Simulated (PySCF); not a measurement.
# Steps of a relaxation of Lu(mal)3

Lu(mal)3 (singlet in the valence; each metal's 4f electrons, 14 of them, lie in its core potential, out of spins and levels). PySCF 2.14.0, RKS BP86, Lu lcecp-1-SVP with ECP60, O def2-SVP, C def2-SVP, H def2-SVP; non-relativistic Hamiltonian with scalar-relativistic core potentials where named; density fitting; no spin-orbit coupling. Origin of the start: template. Columns: position (Å) and force (eV/Å). Energies are counted from the last step; some of the 10 steps are shown. Forces carry noise of the integration grid, about 0.01 to 0.03 eV/Å.

Run from Python with OMP_NUM_THREADS=8. Where DIIS fails, smearing, a level shift and second-order steps follow.
It took 5.3 min on 8 threads of Arm Neoverse V1, with other jobs on the host, from the converged density of the start.

```xyz
25
step 0  E = 0.755 eV
Lu    0.0000    0.0000    0.0000     0.00    0.00    0.00
O     1.9309   -0.7000    1.2124    -1.53    0.13   -0.17
O     1.9309    0.7000   -1.2124    -1.53   -0.13    0.17
C     3.1909   -0.6200    1.0739    -0.28    0.18   -0.30
C     3.1909    0.6200   -1.0739    -0.28   -0.18    0.30
C     3.8508    0.0000    0.0000     0.01    0.00    0.00
H     3.7909   -1.0850    1.8793     0.32   -0.11    0.19
H     3.7909    1.0850   -1.8793     0.32    0.11   -0.19
H     4.9309    0.0000    0.0000     0.74    0.00    0.00
O    -0.3592    2.0222    1.2124     0.64   -1.39   -0.15
O    -1.5717    1.3222   -1.2124     0.90   -1.26    0.18
C    -1.0585    3.0734    1.0739    -0.02   -0.33   -0.30
C    -2.1324    2.4534   -1.0739     0.30   -0.15    0.30
C    -1.9254    3.3349    0.0000    -0.01    0.02    0.00
H    -0.9558    3.8255    1.8793    -0.06    0.34    0.19
H    -2.8351    2.7405   -1.8793    -0.26    0.22   -0.19
H    -2.4655    4.2703    0.0000    -0.37    0.64    0.00
O    -1.5716   -1.3222    1.2124     0.90    1.26   -0.18
O    -0.3592   -2.0222   -1.2124     0.64    1.39    0.15
C    -2.1324   -2.4534    1.0739     0.30    0.15   -0.30
C    -1.0585   -3.0734   -1.0739    -0.02    0.33    0.30
C    -1.9254   -3.3349    0.0000    -0.01   -0.02    0.00
H    -2.8351   -2.7405    1.8793    -0.26   -0.22    0.19
H    -0.9558   -3.8255   -1.8793    -0.06   -0.34   -0.19
H    -2.4654   -4.2703    0.0000    -0.37   -0.64    0.00
```

```xyz
25
step 3  E = 0.113 eV
Lu    0.0000    0.0000    0.0000     0.00    0.00    0.00
O     1.8005   -0.6726    1.2075     0.07   -0.08   -0.10
O     1.8005    0.6726   -1.2075     0.07    0.08    0.10
C     3.0726   -0.6234    1.0620     0.04    0.24    0.25
C     3.0726    0.6234   -1.0620     0.03   -0.24   -0.25
C     3.7684    0.0000    0.0000    -0.16    0.00    0.00
H     3.7018   -1.0716    1.8802    -0.21   -0.05   -0.14
H     3.7018    1.0716   -1.8802    -0.21    0.05    0.14
H     4.8782    0.0000    0.0000    -0.35    0.00    0.00
O    -0.3178    1.8955    1.2075     0.02    0.10   -0.08
O    -1.4827    1.2229   -1.2075    -0.09    0.04    0.10
C    -0.9964    2.9727    1.0620    -0.22   -0.10    0.25
C    -2.0762    2.3493   -1.0620     0.19    0.15   -0.25
C    -1.8842    3.2636    0.0000     0.07   -0.13    0.00
H    -0.9229    3.7417    1.8802     0.14   -0.15   -0.14
H    -2.7790    2.6700   -1.8802     0.06   -0.20    0.14
H    -2.4391    4.2246    0.0000     0.17   -0.30    0.00
O    -1.4827   -1.2230    1.2075    -0.09   -0.04   -0.10
O    -0.3177   -1.8955   -1.2075     0.02   -0.10    0.08
C    -2.0762   -2.3493    1.0620     0.19   -0.15    0.25
C    -0.9964   -2.9727   -1.0620    -0.22    0.10   -0.25
C    -1.8842   -3.2636    0.0000     0.07    0.13    0.00
H    -2.7790   -2.6701    1.8802     0.06    0.20   -0.14
H    -0.9228   -3.7417   -1.8802     0.14    0.15    0.14
H    -2.4391   -4.2247    0.0000     0.17    0.30    0.00
```

```xyz
25
step 6  E = 0.003 eV
Lu    0.0000    0.0000    0.0000     0.00    0.00    0.00
O     1.7482   -0.6722    1.2202    -0.01   -0.04    0.06
O     1.7482    0.6722   -1.2202    -0.01    0.04   -0.07
C     3.0153   -0.5994    1.0820     0.00    0.00   -0.03
C     3.0153    0.5994   -1.0820     0.01    0.00    0.03
C     3.6950    0.0000    0.0000    -0.03    0.00    0.00
H     3.6328   -1.0569    1.8938     0.02    0.01    0.00
H     3.6328    1.0570   -1.8938     0.02   -0.01    0.00
H     4.7943    0.0000    0.0000     0.02    0.00    0.00
O    -0.2920    1.8500    1.2202     0.02    0.01    0.09
O    -1.4562    1.1779   -1.2202    -0.01   -0.02   -0.07
C    -0.9886    2.9110    1.0820     0.01    0.00   -0.02
C    -2.0267    2.3116   -1.0820     0.00    0.00    0.02
C    -1.8475    3.2000    0.0000     0.01   -0.02    0.00
H    -0.9011    3.6746    1.8938    -0.01    0.01    0.00
H    -2.7318    2.6176   -1.8938     0.00    0.02    0.00
H    -2.3972    4.1519    0.0000    -0.01    0.02    0.00
O    -1.4562   -1.1779    1.2202    -0.01    0.02    0.07
O    -0.2920   -1.8500   -1.2202     0.03   -0.01   -0.09
C    -2.0267   -2.3116    1.0820     0.00    0.00   -0.02
C    -0.9885   -2.9110   -1.0820     0.00    0.00    0.02
C    -1.8475   -3.2000    0.0000     0.01    0.02    0.00
H    -2.7317   -2.6176    1.8938     0.00   -0.02    0.00
H    -0.9010   -3.6746   -1.8938    -0.01   -0.01    0.00
H    -2.3971   -4.1520    0.0000    -0.01   -0.02    0.00
```

**Question.** Where does the relaxation end?

**Answer.** It converges at step 9 in D3:
```xyz
25
step 9  E = 0
Lu    0.0000    0.0000    0.0000
O     1.7426   -0.6732    1.2349
O     1.7426    0.6732   -1.2349
C     3.0089   -0.5943    1.0879
C     3.0088    0.5943   -1.0879
C     3.6835    0.0000    0.0000
H     3.6344   -1.0405    1.9002
H     3.6344    1.0405   -1.9002
H     4.7834    0.0000    0.0000
O    -0.2883    1.8458    1.2349
O    -1.4543    1.1725   -1.2349
C    -0.9898    2.9029    1.0879
C    -2.0191    2.3086   -1.0879
C    -1.8418    3.1900    0.0000
H    -0.9162    3.6677    1.9002
H    -2.7183    2.6272   -1.9002
H    -2.3917    4.1425    0.0000
O    -1.4543   -1.1725    1.2349
O    -0.2883   -1.8458   -1.2349
C    -2.0191   -2.3086    1.0879
C    -0.9898   -2.9029   -1.0879
C    -1.8417   -3.1900    0.0000
H    -2.7183   -2.6273    1.9002
H    -0.9161   -3.6677   -1.9002
H    -2.3917   -4.1426    0.0000
```

**Question.** How did the contacts change?

**Answer.** 
```csv
contact,start (Å),end (Å)
Lu1–O3 (mal),2.385,2.239
Lu1–O10 (mal),2.385,2.239
Lu1–O18 (mal),2.385,2.239
Lu1–O19 (mal),2.385,2.239
```


An lcecp potential fixes the number of 4f electrons, so in runs with it no electron can move into or out of that shell.
